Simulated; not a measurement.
`B[SiH2]OC` + `N[SiH3]` → `B[SiH2]N[SiH3]` + CH₃OH  (ligand exchange at the Si–O bond)

Calculated with an electronic-structure code (gas phase, PBE0-D4/def2-TZVP geometries, no zero-point term in ΔE). CBS: MP2 limit from def2 TZ/QZ plus the TZ coupled-cluster correction, frozen cores. This one scheme is used for every species. Functionals use def2-TZVPP. HSE06 is defined as in plane-wave codes. One conformer a species, not always the lowest.

**Question.** Is it downhill or uphill in electronic energy at CCSD(T)/CBS, and by how much? (Best estimate.)

**Answer.** The program gave: Uphill: ΔE = +32.3 kJ/mol.

**Question.** What do these levels give: PBE-D4, r2SCAN-D4, B97M-V, r2SCANh-D4, ωB97X-V, ωB97M-V, BLYP, HSE06, CAM-B3LYP, LC-ωPBE, MP2/def2-SVP, CCSD/CBS(def2)? (Best estimate.)

**Answer.** The program gave: PBE-D4 30.2, r2SCAN-D4 35.0, B97M-V 37.6, r2SCANh-D4 34.5, ωB97X-V 34.9, ωB97M-V 34.3, BLYP 39.5, HSE06 31.8, CAM-B3LYP 40.0, LC-ωPBE 33.6, MP2/def2-SVP 28.6, CCSD/CBS(def2) 33.4 kJ/mol.

Largest T1 diagnostic among the species: 0.011.

Leaving LDA and LC-ωPBE aside and taking each functional with its dispersion term where it has one, the values, not all of them listed here, spread over 9.0 kJ/mol, from revPBE-D4 to B97M-V. In def2-TZVPP, CCSD(T) changes the Hartree–Fock value by −8.6 kJ/mol (the triples alone add −1.0 kJ/mol) and MP2 changes it by −8.0 kJ/mol.

Wall times of runs on species here (6 to 12 atoms): revPBE-D4/def2-TZVPP single point (4 runs), 0.55 to 2.8 s each; PBE0-D4/def2-TZVP vibrational analysis (4 runs), 15 s to 2.2 min each. They ran on 2 to 4 threads of Arm Neoverse V2 (where recorded). Some hosts were shared with other jobs. The program was a development build.
